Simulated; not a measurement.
A made-up structure of C2H2BO, doublet:

```
6
angstrom
B 0.0078 -1.1672 -0.0517
C -0.0368 -2.5116 -0.1121
C 0.1793 0.1441 0.0095
O -0.8333 1.0170 0.0309
H 1.1718 0.6020 0.0467
H -0.4887 1.9156 0.0767
```

It is relaxed with PBE-D4/def2-SVP and then PBE0-D4/def2-TZVP. Atoms count as bonded within 1.22 times the sum of their covalent radii (H–H: 0.88 Å). The end point is not checked to be a true minimum.

Q: Does its bonding change? (Judge from chemistry; the calculation decides.)

A: Computed: No: no bond forms or breaks.

Where it ends: The first stage lowers the energy by 0.72 eV in 8 steps. It ends as C₂H₂BO ([C][B][CH][OH]):
```tsv
atom	x (Å)	y (Å)	z (Å)
B1	-0.0429	-1.2336	-0.0555
C2	0.0284	-2.6663	-0.1179
C3	0.1544	0.2052	0.0118
O4	-0.8305	1.0993	0.0345
H5	1.1706	0.6008	0.0468
H6	-0.4800	1.9946	0.0803
```

Labels in which every atom is bracketed show which atoms are joined, not bond orders.

For scale, one of the runs: PBE0-D4/def2-TZVP relaxation, 136 basis functions, launched by `dft run in.yaml --threads 2 --pin off --events-out ev --progress --plain --max-ram 4352MiB`. Hardware: 2 CPU threads of an AMD EPYC 9B45, shared host. Wall time about 14 s.
